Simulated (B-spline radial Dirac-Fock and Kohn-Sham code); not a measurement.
**Neutral nobelium: differential elastic cross section for electrons at 348 eV**

The computed values come from an atomic code on a B-spline grid: relativistic (Dirac) partial waves in the static field of the Dirac-Fock atom with Furness-McCarthy exchange, without polarisation or absorption potentials.

```tsv
θ (°)	dσ/dΩ (a₀²/sr)	Sherman function
0	138	0.000
0.5	137	0.000
1	135	-0.001
2	125	-0.001
4	93.4	-0.003
8	34.3	-0.010
12	10.2	-0.025
16	4.34	-0.020
24	3.71	0.060
32	2.69	0.118
45	0.0872	0.508
60	1.02	-0.173
75	0.650	-0.063
90	0.0497	0.702
105	0.218	-0.093
120	0.113	-0.404
135	0.367	-0.050
150	0.0347	0.055
165	0.589	-0.001
180	1.59	0.000
```

Question: What integrated cross sections go with this distribution?

Answer: The total elastic cross section is 13.8 a₀², the first transport cross section 4.11 a₀² and the second, weighted with (3/2) sin²θ, 5.52 a₀². The mean deflection is ⟨1 − cos θ⟩ = 0.298, and 9.8 % of the collisions scatter beyond 90°.

On this grid of angles the cross section has minima near 45°, 90°, 120°, 150°, from interference among the few low partial waves with large phase shifts.
